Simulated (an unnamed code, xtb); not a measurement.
Relative energy of two structures of C2H8AlNS

Structure I is `[CH3][Al]([SH])[CH2]N`, a singlet and structure II is a singlet given by its coordinates. Both are isolated molecules in the gas phase, relaxed with PBE0-D3(BJ)/def2-SVP; the shapes shown needn't be the lowest conformers.

I (Å):

```xyz
13

C     0.0370    1.8476    1.7255
C    -0.1094   -0.9916   -0.2427
Al    0.6992    0.0798    1.2188
N    -1.2846   -0.4207   -0.9156
S     2.4404   -0.6728    2.3340
H     0.2725    2.0976    2.7719
H    -1.0520    1.9460    1.5864
H     0.5093    2.6226    1.0964
H     2.5331   -1.8266    1.6359
H    -0.3762   -1.9961    0.1361
H     0.6588   -1.2141   -1.0073
H    -2.0375   -0.2621   -0.2486
H    -1.0667    0.4957   -1.3026
```

II (Å):

```xyz
13

C    -0.9395    0.7314   -1.0211
C     1.5232   -0.0761    1.2313
Al   -0.0595   -0.5305    0.1813
N     1.9470   -0.6568   -0.1064
S    -0.9418   -2.5512    0.4690
H    -1.8564    1.1393   -0.5647
H    -0.2930    1.5864   -1.2787
H    -1.2404    0.2441   -1.9631
H    -0.4304   -2.7062    1.7095
H     1.9400   -0.6439    2.0729
H     1.8409    0.9723    1.3026
H     2.5507   -0.0594   -0.6678
H     2.3784   -1.5757   -0.0299
```

Close contacts (Å): C1–Al3 1.95, C2–Al3 1.95, C2–N4 1.52, Al3–N4 2.03, Al3–S5 2.22, C1–H6 1.10, C1–H7 1.10, C1–H8 1.10, C2–H10 1.10, C2–H11 1.10, N4–H12 1.02, N4–H13 1.02, S5–H9 1.35.

Q: Estimate E(II) − E(I) at the level CCSD(T)/def2-SVP + ΔMP2/def2-TZVPP.

A: Calculated at CCSD(T)/def2-SVP + ΔMP2/def2-TZVPP: E(II) − E(I) = −0.434 eV, so structure II lies lower.

The same difference at several levels:

| level | geometry | E(II) − E(I) (eV) | departure from the last row (eV) | job, with rough time for the two |
| --- | --- | --- | --- | --- |
| GFN2-xTB | GFN2-xTB | −0.329 | +0.105 | optimisation |
| HF/STO-3G | GFN2-xTB | −0.281 | +0.153 | single point, 0.34 s |
| r2SCAN-D4/def2-SVP | GFN2-xTB | −0.355 | +0.079 | single point, 2.4 s |
| PBE0-D3(BJ)/def2-SVP | PBE0-D3(BJ)/def2-SVP | −0.446 | −0.013 | optimisation, 61 s |
| HF/def2-SVP | PBE0-D3(BJ)/def2-SVP | −0.429 | +0.004 | part of the CCSD(T) run |
| MP2/def2-SVP | PBE0-D3(BJ)/def2-SVP | −0.511 | −0.078 | part of the CCSD(T) run |
| CCSD(T)/def2-SVP | PBE0-D3(BJ)/def2-SVP | −0.485 | −0.052 | single point |
| CCSD(T)/def2-SVP + ΔMP2/def2-TZVPP | PBE0-D3(BJ)/def2-SVP | −0.434 |  | single point, 24 s |

None of the levels shown reverses the order. The largest departure from CCSD(T)/def2-SVP + ΔMP2/def2-TZVPP is that of HF/STO-3G, 0.153 eV. The last row adds to CCSD(T) the change of the MP2 difference between the two basis sets, here +0.052 eV.

With thermal terms from frequencies at re-optimised GFN2-xTB minima (ideal gas, soft modes damped towards free rotors, one conformer each, 298.15 K, 1 atm): on the last row, ΔE + ΔZPE = −0.413, ΔH = −0.424, ΔG = −0.384 eV.

The correlated steps freeze 13 core orbitals. Run with the unnamed code, xtb 6.7.1; the last row on 2 threads of Intel(R) Xeon(R) 6975P-C (Granite Rapids) on a shared host.
